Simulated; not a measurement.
Input and output for C4HF5, SMILES `F/C=C(/F)C(F)=C(F)F`.

```yaml
crystal:
  periodic: [false, false, false]
  atoms:
    - {symbol: F, position_ang: [0.388236, 1.998672, 0.420976]}
    - {symbol: C, position_ang: [-0.216573, 1.495195, -0.647950]}
    - {symbol: C, position_ang: [-0.565953, 0.216497, -0.711126]}
    - {symbol: F, position_ang: [-1.226017, -0.203957, -1.800337]}
    - {symbol: C, position_ang: [-0.324201, -0.810209, 0.280063]}
    - {symbol: F, position_ang: [-1.368015, -1.586527, 0.595422]}
    - {symbol: C, position_ang: [0.838170, -1.037665, 0.882817]}
    - {symbol: F, position_ang: [1.937668, -0.384713, 0.624370]}
    - {symbol: F, position_ang: [1.009966, -1.941624, 1.807020]}
    - {symbol: H, position_ang: [-0.390081, 2.203033, -1.448354]}
basis:
  gaussian: {orbitals: x2c-TZVPPall}
hamiltonian: {xc: {name: PBE}}
accuracy: high
output: {forces: true}
```

```sh
$ dft run in.yaml --threads 4 --pin off --events-out ev --progress --plain --max-ram 11315MiB
```

Output, abridged:

```
Functional definition: PBE
  name "PBE"
  cite "Perdew, Burke & Ernzerhof, Phys. Rev. Lett. 77, 3865 (1996) doi:10.1103/PhysRevLett.77.3865"
  parent pbe
  parameter kappa = 0.804
  parameter beta = 0.06672455060314922
  exchange = pbe_x(kappa = kappa, mu = beta*pi^2/3)
  correlation = pbe_c(beta = beta)
5129 factors; integrals over basis functions are off by at most 3.5e-8 eV
mean field evaluation 1: about -17743.4162 eV, gradient 5.6e1 eV
mean field evaluation 2: about -17737.5333 eV, gradient 7.1e1 eV
mean field evaluation 4: about -17749.7758 eV, gradient 5.5e0 eV
mean field evaluation 8: about -17749.8175 eV, gradient 5.3e-1 eV
mean field evaluation 16: about -17749.8180 eV, gradient 3.0e-4 eV
mean field -17749.81797251 eV, -652.2937792309 hartree, gradient 3.3e-8 eV, S^2 0.000000; 0 other end points of the search recorded, 0 dependent functions left out
the calculation of the forces begins
reference -17749.81797564 eV, -652.2937793461 hartree; 35, 35 occupied and 258, 258 virtual orbitals, 5129 factors
Total energy: -17749.81797564 eV, -652.2937793461 hartree
Relativity: scalar
Atom 0 at     0.388236     1.998672     0.420976 Å, force     0.347227     0.348904     0.619370 eV/Å
Atom 1 at    -0.216573     1.495195    -0.647950 Å, force    -0.078252     0.358076    -0.363175 eV/Å
Atom 2 at    -0.565953     0.216497    -0.711126 Å, force     0.121526    -0.419168     0.424680 eV/Å
Atom 3 at    -1.226017    -0.203957    -1.800337 Å, force    -0.426117    -0.251281    -0.671779 eV/Å
Atom 4 at    -0.324201    -0.810209     0.280063 Å, force    -0.121940     0.466653    -0.441785 eV/Å
Atom 5 at    -1.368015    -1.586527     0.595422 Å, force    -0.655824    -0.495626     0.188591 eV/Å
Atom 6 at     0.838170    -1.037665     0.882817 Å, force    -0.047100     0.009762    -0.046694 eV/Å
Atom 7 at     1.937668    -0.384713     0.624370 Å, force     0.793068     0.474053    -0.200810 eV/Å
Atom 8 at     1.009966    -1.941624     1.807020 Å, force     0.097531    -0.664853     0.684845 eV/Å
Atom 9 at    -0.390081     2.203033    -1.448354 Å, force    -0.030120     0.173479    -0.193244 eV/Å
Dipole moment:     0.105493     0.196336    -0.096883 e Å
```

Hardware: 4 threads of an Arm Neoverse V1 on a shared host. Wall time 27 s, peak host memory 2.3 GiB.
